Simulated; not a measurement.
Valence configurations of neutral copernicium (all share [Rn]). Calculated with a radial shooting solver on a logarithmic mesh with Libxc functionals: Dirac Kohn-Sham, BLYP, spin-unpolarised, spherical densities, finite nucleus; open shells are shared between the two j in proportion to 2j + 1; Fermi nuclear charge, rms radius 6.07 fm (estimated from 0.836 A^(1/3) + 0.57 fm). Energies are relative to 5f14 6d10 7s2; eigenvalues in eV.

| valence | E (eV) | e(5f5/2) | e(5f7/2) | e(6d3/2) | e(6d5/2) | e(7p1/2) |
|---|---|---|---|---|---|---|
| 5f14 6d10 7s2 | 0.000 | -74.876 | -68.559 | -10.010 | -6.836 | - |
| 5f14 6d9.5 7s2 7p0.5 | 3.635 | -77.089 | -70.770 | -11.825 | -8.553 | -3.656 |
| 5f14 6d10 7s1.5 7p0.5 | 4.032 | -76.185 | -69.868 | -11.254 | -8.043 | -3.507 |
| 5f14 6d9 7s2 7p1 | 7.799 | -79.209 | -72.888 | -13.514 | -10.144 | -4.491 |
| 5f14 6d10 7s1 7p1 | 8.261 | -77.351 | -71.034 | -12.347 | -9.099 | -4.182 |
| 5f14 6d10 7s0.5 7p1.5 | 12.670 | -78.433 | -72.115 | -13.347 | -10.063 | -4.785 |
| 5f13.5 6d10 7s2 7p0.5 | 36.129 | -80.352 | -73.956 | -12.376 | -8.975 | -3.673 |
| 5f13 6d10 7s2 7p1 | 74.652 | -85.821 | -79.347 | -14.691 | -11.065 | -4.553 |
| 5f12 6d10 7s2 7p2 | 159.02 | -96.847 | -90.213 | -19.299 | -15.227 | -6.202 |
| 5f12 6d10 7s1 7p3 | 169.91 | -98.890 | -92.255 | -21.147 | -17.013 | -7.278 |

A standard periodic table (an extrapolation for this element) lists [Rn] 5f14 6d10 7s2 as the ground configuration; this level of theory agrees among the configurations tried. The energies are those of spherical spin-averaged densities, not of single terms.

Timing: 10 timed runs behind this needed 0.16 to 0.18 s of wall time each (median 0.17 s), on one thread (processor not recorded).
